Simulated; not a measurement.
Calculated with an electronic-structure code (gas phase, PBE0-D4/def2-TZVP geometries, no zero-point term in ΔE). CCSD(T)/CBS is the MP2 limit (def2-TZVPP, def2-QZVPP) plus CCSD(T) − MP2 in def2-TZVPP, frozen cores. Functionals use def2-TZVPP. For Ge outer-core shells are correlated without core-valence functions, which leaves a few kJ/mol of doubt a bond. Scalar relativity is left out up to krypton.

Consider the germylene formation by 1,1-elimination: `C=[C]([AlH2])[GeH3]` → `C=[CH][AlH2]` + `[GeH2]`.

```csv
level,ΔE (kJ/mol),difference from CCSD(T)/CBS
ωB97X-V,165.4,0.9
ωB97M-V,151.5,-13.0
r2SCAN,170.9,6.4
HF/def2-TZVPP,127.4,-37.1
MP2/def2-TZVPP,187.4,22.9
SCS-MP2/def2-TZVPP,170.4,5.9
HF/def2-QZVPP,126.0,-38.5
SCS-MP2/def2-QZVPP,168.3,3.8
MP2/CBS(def2),183.2,18.7
CCSD/CBS(def2),157.5,-7.0
CCSD(T)/CBS,164.5,0
```

Largest T1 diagnostic among the species: 0.012.

In def2-TZVPP, CCSD(T) changes the Hartree–Fock value by +41.3 kJ/mol (the triples alone add +7.0 kJ/mol) and MP2 changes it by +60.0 kJ/mol. From PBE to PBE0 (25 % exact exchange), in def2-TZVPP and without D4, ΔE moves by +9.7 kJ/mol.

CCSD(T)/CBS has its own doubt, a few kJ/mol and more with outer-core shells, so smaller differences from it don't rank the levels.

Wall-clock times of runs on species here (3 to 11 atoms): PBE0-D4/def2-TZVPP single point (3 runs), 0.55 to 3.4 s each on 2 to 4 threads; PBE0-D4/def2-TZVP vibrational analysis (2 runs), 3 s to 1.8 min each on 2 threads. The processor was Arm Neoverse V2 (where recorded). Some hosts were shared, and the program was a development build.
